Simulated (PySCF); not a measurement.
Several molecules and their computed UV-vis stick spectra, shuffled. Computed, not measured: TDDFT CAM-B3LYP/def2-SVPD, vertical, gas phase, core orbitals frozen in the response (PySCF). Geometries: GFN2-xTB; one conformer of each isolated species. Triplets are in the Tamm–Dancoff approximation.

A. `C=COCC`
B. `C#CCP(C)[SiH2]C`
C. `OC1CCC1`
D. `CSC=C1C=CC=C1`
E. `C1CCSSC1`

Lowest singlet levels (six at most, fewer where fewer were computed) with oscillator strengths:

1. 187 nm (f 0.052); 175 nm (f 0.003); 172 nm (f 0.331); 166 nm (f 0.004); 151 nm (f 0.016); 150 nm (f 0.009); T1 4.51 eV
2. 283 nm (f 0.007); 235 nm (f 0.002); 217 nm (f 0.000); 199 nm (f 0.015); 197 nm (f 0.027); 186 nm (f 0.022); T1 3.74 eV
3. 219 nm (f 0.034); 203 nm (f 0.072); 193 nm (f 0.078); 190 nm (f 0.052); 184 nm (f 0.003); 182 nm (f 0.012); T1 4.94 eV
4. 361 nm (f 0.011); 295 nm (f 0.519); 228 nm (f 0.001); 208 nm (f 0.006); 199 nm (f 0.001); 198 nm (f 0.000); T1 2.34 eV
5. 182 nm (f 0.007); 158 nm (f 0.017); 153 nm (f 0.014); 152 nm (f 0.034); 147 nm (f 0.005); 145 nm (f 0.018); T1 6.53 eV

Question: Which spectrum belongs to which structure?

Answer: 1 = A, 2 = E, 3 = B, 4 = D, 5 = C.
- A: S1 at 6.63 eV, HOMO→LUMO (69%), HOMO→LUMO+1 (26%); Löwdin shares by element: HOMO carbon 59% or more, oxygen 26%, hydrogen 4% or more; LUMO carbon 48% or more, hydrogen 9% or more (atoms not listed hold the other 44%); HOMO -8.11 and LUMO 1.42 eV; point group Cs.
- B: S1 at 5.67 eV, HOMO→LUMO (74%), HOMO→LUMO+2 (14%); Löwdin shares by element: HOMO phosphorus 57%, carbon 15% or more, silicon 10% (atoms not listed hold the other 18%); LUMO carbon 20% or more, silicon 20%, phosphorus 17% (atoms not listed hold the other 43%); HOMO -7.84 and LUMO 0.94 eV.
- C: S1 at 6.80 eV, HOMO→LUMO (89%); Löwdin shares by element: HOMO oxygen 45%, carbon 30% or more, hydrogen 7% or more (atoms not listed hold the other 17%); LUMO oxygen 31%, hydrogen 28% or more, carbon 13% or more (atoms not listed hold the other 28%); HOMO -9.04 and LUMO 1.28 eV.
- D: S1 at 3.44 eV, HOMO→LUMO (62%), HOMO-1→LUMO (38%); Löwdin shares by element: HOMO carbon 49% or more, sulfur 20% (atoms not listed hold the other 31%); LUMO carbon 50% or more, sulfur 11% (atoms not listed hold the other 40%); HOMO -7.35 and LUMO -0.80 eV; point group Cs, 1 of its 6 listed states under f = 0.0005.
- E: S1 at 4.38 eV, HOMO→LUMO (88%); Löwdin shares by element: HOMO sulfur 81%, carbon 13% or more; LUMO sulfur 85% (atoms not listed hold the other 15%); HOMO -7.59 and LUMO 0.53 eV; point group C2, 1 of its 6 listed states under f = 0.0005.

Time and hardware: 5 timed runs behind this (TDDFT CAM-B3LYP/def2-SVPD; inputs of 13 to 18 atoms) needed 15 to 55 s of wall time each (median 25 s), on one thread of Arm Neoverse V1 (where recorded). Some hosts were shared with other jobs.
